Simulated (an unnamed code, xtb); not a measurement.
## Ligand exchange: C3H5F + SiH3(SiH3) → C3H8Si + SiH3F

Species: C3H5F (allyl fluoride) `C=CCF`, singlet; SiH3(SiH3) (disilane), singlet; C3H8Si (prop-2-enylsilane) `C=CC[SiH3]`, singlet; SiH3F `F[SiH3]`, singlet. The partners trade F for SiH3: C–F and Si–SiH3 bonds give way to C–SiH3 and Si–F.

Shapes, held fixed at every level: PBE0-D4/def2-TZVP. Flexible molecules stand in one conformer, not always the lowest. Programs: unnamed code, xtb 6.7.1. Electronic energies: no zero-point or thermal term.

| level | kind | ΔE (kJ/mol) | less CCSD(T)/CBS estimate | core time (sum over the molecules) |
| --- | --- | --- | --- | --- |
| GFN2-xTB | semi-empirical | -216.2 | -13.4 | - |
| B3LYP-D4/def2-TZVPP | global hybrid | -190.3 | +12.5 | 18 s |
| PBE0-D4/def2-TZVPP | global hybrid | -180.0 | +22.8 | 13 s |
| wB97M-V/def2-TZVPP | range-separated hybrid | -199.1 | +3.7 | 43 s |
| wB97X-V/def2-TZVPP | range-separated hybrid | -188.9 | +13.9 | 32 s |
| B2PLYP/def2-TZVPP | double hybrid | -197.6 | +5.2 | 21 s |
| CCSD(T)/def2-TZVPP | coupled cluster or CI | -197.9 | +4.9 | 5.6 min |
| CCSD(T)/CBS estimate | coupled cluster or CI | -202.8 | 0.0 | 7.3 min |

The highest level, CCSD(T)/CBS estimate, gives ΔE = -202.8 kJ/mol; the levels span -216.2 to -180.0. The column of differences is taken from that level and isn't an error. No measured value is set beside it here. The CBS estimate extrapolates MP2 from def2-TZVPP and def2-QZVPP and adds CCSD(T) − MP2 in the triple-zeta set, cores frozen. Core time is wall time times threads, on shared x86 and Arm servers, and rough.

Run times (wall time), on various AMD EPYC, Arm Neoverse and Intel Xeon processors (where recorded): CCSD(T)/def2-TZVPP single point in the unnamed code (4 runs, 5 to 12 atoms), 1.4 s to 2 min each on 2 threads. Each time covers all that its run computed. Some hosts were shared, and the unnamed code was a development build.
